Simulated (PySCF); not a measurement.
PySCF 2.14 output of a UHF calculation on a single atom or ion in aug-cc-pwCVTZ-PP with ECP60MDF (8s7p6d4f1g, 96 functions), with a scalar-relativistic core potential:

```
SCF conv_tol = 1e-09
number electrons alpha = 13  beta = 11
cycle= 1 E= -285.845641369933  delta_E= -0.00411  |g|= 0.0219  |ddm|= 0.0831
cycle= 2 E= -285.845986703549  delta_E= -0.000345  |g|= 0.00789  |ddm|= 0.0229
cycle= 3 E= -285.846057484726  delta_E= -7.08e-05  |g|= 0.00229  |ddm|= 0.0126
cycle= 4 E= -285.846063636466  delta_E= -6.15e-06  |g|= 0.000403  |ddm|= 0.005
cycle= 5 E= -285.846063737692  delta_E= -1.01e-07  |g|= 9.63e-05  |ddm|= 0.000761
cycle= 6 E= -285.846063740958  delta_E= -3.27e-09  |g|= 1.23e-05  |ddm|= 0.000139
cycle= 7 E= -285.846063741077  delta_E= -1.18e-10  |g|= 2.14e-06  |ddm|= 1.93e-05
converged SCF energy = -285.846063741077  <S^2> = 2.0129109  2S+1 = 3.0085949
```

The run itself started from symmetry-adapted Hartree-Fock orbitals and held the occupation by maximum overlap, so the iterations belong to that start.

Problem. Which element, charge and spin multiplicity is this?

Solution. Rn²⁺ (radon, charge +2), multiplicity 3; the state was [Xe] 4f14 5d10 6s1 6p5, high-spin 3P determinant (an excited configuration).

Energies and moments cover only the electrons outside the core potential. Spin-orbit coupling, absent here, splits the open shell strongly.
